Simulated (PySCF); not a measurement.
Order these species by their calculated properties.

All species are isolated and taken at one optimised geometry (atoms past krypton carry core potentials, spin–orbit coupling is left out); the electronic structure was computed with PySCF and density fitting.

The conformers computed, where there is a choice (atom-mapped SMILES and torsion angles):
- `[N:1]#[C:2][CH2:3][B:4]([Cl:5])[Cl:6]`: C2–C3–B4–Cl5 -176°
- `[CH3:1][S:2][CH:3]1[CH2:4][CH2:5][CH2:6]1`: C1–S2–C3–C4 -72°
- `[CH3:1][N:2]([CH3:3])[Si@H:4]([SiH3:5])[SiH2:6][SiH3:7]`: C1–N2–Si4–Si5 -88°, N2–Si4–Si6–Si7 -37°

Question: Rank by electronic spatial extent ⟨r²⟩ about the centre of nuclear charge, highest first (PBE0/def2-SVPD at PBE0-D3(BJ)/def2-SVP geometries).
A. `CSC1CCC1`
B. `[NH2][Cu]<-[NH3]`
C. `[F][Ge]([F])([F])[Cl]`
D. `ClB(Cl)CC#N`

Answer: D (994 bohr²), A (845 bohr²), C (632 bohr²), B (342 bohr²).

Q: Give the two extremes of that set in Å².

A: `[NH2][Cu]<-[NH3]`: 96 Å²; `N#CCB(Cl)Cl`: 278 Å².

Question: Rank by HOMO–LUMO gap, highest first (PBE0/def2-SVPD at PBE0-D3(BJ)/def2-SVP geometries).
A. `[H][Zr]([H])([O]C)[O]C`
B. `[F][Ge]([F])([F])[Cl]`
C. `C1CCC1SC`
D. `N#CCB(Cl)Cl`
E. `[NH2][Cu]<-[NH3]`
F. `CC#[N]->[Sn]([Cl])([Cl])([Cl])([Cl])<-[N]#CC`

Answer: B (8.58 eV), D (7.35 eV), C (6.74 eV), A (6.22 eV), F (5.26 eV), E (4.33 eV).

Question: Rank by lowest triplet excitation (Tamm–Dancoff), highest first (TDA PBE0/def2-SVPD at PBE0-D3(BJ)/def2-SVP geometries).
A. `CC#[N]->[Sn]([Cl])([Cl])([Cl])([Cl])<-[N]#CC`
B. `[F][Ge]([F])([F])[Cl]`
C. `[H][Zr]([H])([O]C)[O]C`
D. `N#CCB(Cl)Cl`
E. `[NH2][Cu]<-[NH3]`
F. `CSC1CCC1`

Answer: B (6.42 eV), D (5.60 eV), F (4.87 eV), C (3.94 eV), A (3.67 eV), E (3.03 eV).

Q: Give the two extremes of that set in kJ/mol.

A: `[NH2][Cu]<-[NH3]`: 292 kJ/mol; `[F][Ge]([F])([F])[Cl]`: 619 kJ/mol.

Question: Rank by static isotropic polarisability, highest first (PBE0/def2-SVPD at PBE0-D3(BJ)/def2-SVP geometries).
A. `[H][Zr]([H])([O]C)[O]C`
B. `CC#[N]->[Sn]([Cl])([Cl])([Cl])([Cl])<-[N]#CC`
C. `[NH2][Cu]<-[NH3]`
D. `N#CCB(Cl)Cl`
E. `CSC1CCC1`

Answer: B (159.6 au), A (84.7 au), E (80.7 au), D (66.9 au), C (50.0 au).

Q: Give the two extremes of that set as polarisability volumes in Å³.

A: `[NH2][Cu]<-[NH3]`: 7.41 Å³; `CC#[N]->[Sn]([Cl])([Cl])([Cl])([Cl])<-[N]#CC`: 23.65 Å³.

Question: Rank by smallest rotational constant, highest first (PBE0-D3(BJ)/def2-SVP).
A. `N#CCB(Cl)Cl`
B. `[H][Al]([H])([H])<-[AsH3]`
C. `CC#[N]->[Sn]([Cl])([Cl])([Cl])([Cl])<-[N]#CC`
D. `CN(C)[Si@H]([SiH3])[SiH2][SiH3]`
E. `Br[SiH]1CC1`
F. `[NH2][Cu]<-[NH3]`
G. `CSC1CCC1`

Answer: F (3.941 GHz), B (3.102 GHz), E (1.668 GHz), G (1.520 GHz), A (1.034 GHz), D (0.565 GHz), C (0.318 GHz).

Q: By how much do the two ends of that ranking differ?

A: By 3.623 GHz, between `[NH2][Cu]<-[NH3]` and `CC#[N]->[Sn]([Cl])([Cl])([Cl])([Cl])<-[N]#CC`.

Question: Rank by lowest singlet excitation, highest first (TDDFT PBE0/def2-SVPD at PBE0-D3(BJ)/def2-SVP geometries).
A. `[NH2][Cu]<-[NH3]`
B. `[H][Zr]([H])([O]C)[O]C`
C. `CC#[N]->[Sn]([Cl])([Cl])([Cl])([Cl])<-[N]#CC`
D. `[F][Ge]([F])([F])[Cl]`
E. `CSC1CCC1`
F. `N#CCB(Cl)Cl`

Answer: D (6.97 eV), F (5.86 eV), E (5.30 eV), B (4.37 eV), C (3.96 eV), A (3.37 eV).

Q: Give the two extremes of that set as wavelengths.

A: `[NH2][Cu]<-[NH3]`: 367 nm; `[F][Ge]([F])([F])[Cl]`: 178 nm.

Wall-clock times: PBE0-D3(BJ)/def2-SVP geometry optimisation (7 runs, 8 to 22 atoms), 12 s to 8 min each; TDDFT PBE0/def2-SVPD (6 runs, 5 to 17 atoms), 8.4 s to 3.5 min each. They ran on one thread of various AMD EPYC and Intel Xeon processors (where recorded). The times give a sense of scale, and aren't a controlled comparison. Some hosts were shared with other jobs.
